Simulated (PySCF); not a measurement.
O2Si, triplet, at a GFN2-xTB geometry (a higher spin typed on purpose: for a closed-shell molecule this is an excited state).

PySCF was given this input:
```python
from pyscf import gto, scf, dft

mol = gto.Mole()
mol.atom = '''
    O    -1.252095    0.438580   -0.246412
    Si   -0.035404   -0.368871    0.270178
    O     1.314051    0.206944   -0.226399
'''
mol.basis = '6-311g**'
mol.charge = 0
mol.spin = 2
mol.verbose = 3
mol.build()

mf = dft.UKS(mol)
mf.xc = 'pbe'
mf = mf.density_fit(auxbasis='def2-universal-jkfit')
mf.kernel()
```

What <S^2> does DF-PBE/6-311G** in PySCF give?

2.005

Predict the number of basis functions from DF-PBE/6-311G**.

62

What is the computed HOMO energy (DF-PBE/6-311G**)?

-6.83 eV

What is the computed Mulliken (on the basis functions themselves) charges in atom order (DF-PBE/6-311G**)?

O1 -0.37, Si2 0.73, O3 -0.37

These values belong to the state on which the SCF converged, which isn't shown to be the lowest.
